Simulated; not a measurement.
All-electron atom: F7+ in 1s1.5 2s0.5 (fractional occupations, a model configuration).

Method: scalar-relativistic Kohn-Sham, r2SCAN, spin-unpolarised, spherical densities, finite nucleus; meta-GGA in the generalised Kohn-Sham scheme; Fermi nuclear charge, rms radius 2.8976 fm; computed with a radial shooting solver on a logarithmic mesh with Libxc functionals.

Energy parts (eV):
| part | energy |
|---|---|
| total | -1692.966 |
| kinetic | 1695.329 |
| electron-nucleus | -3485.557 |
| Hartree | 206.973 |
| exchange-correlation | -109.711 |

Orbitals (lengths in bohr, moments of r in powers of bohr; <r^-3> diverges for s and p1/2):
orbital	occ.	eigenvalue (eV)	<r^-3>
1s	1.5	-947.3920	-
2s	0.5	-204.6782	-
2p	0	-191.7177	20.89

The highest occupied level is 2s at -204.68 eV. The electron density at the nucleus is 356.3 e/bohr^3 (large components only).

Time and hardware: the calculation behind this needed 0.05 s (wall time) on one thread (processor not recorded).
